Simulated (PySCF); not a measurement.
C₂H₃BF₂O, SMILES OB(F)/C=C/F. Heavy atoms are numbered as in [OH:1][B:2]([F:3])/[CH:4]=[CH:5]/[F:6]. Hydrogens are named by the atom that carries them.

Coordinates come from a PBE0-D3(BJ)/def2-SVP optimisation. The structure was generated by enumeration; whether it is a known compound was not checked. The values are those of a single conformer.

All values below come from PySCF with r2SCAN/def2-TZVP.

Atomic charges (e), one atom of each kind:

```csv
atom,meta-Löwdin,Mulliken,IAO
O1 (OH),-0.50,-0.40,-0.55
B2,0.53,0.47,0.62
F3,-0.31,-0.29,-0.34
C4 (CH),-0.34,-0.32,-0.42
C5 (CH),0.23,0.16,0.22
F6,-0.23,-0.18,-0.25
H on O1,0.36,0.33,0.38
H on C4,0.13,0.11,0.16
H on C5,0.13,0.13,0.16
```

Computed Mayer and Wiberg (Löwdin basis) orders of the bonds:
```tsv
bond	Mayer	Wiberg
O1–B2	1.35	2.02
B2–F3	1.11	2.02
B2–C4	1.02	1.22
C4–C5	1.80	1.99
C5–F6	1.04	1.81
```
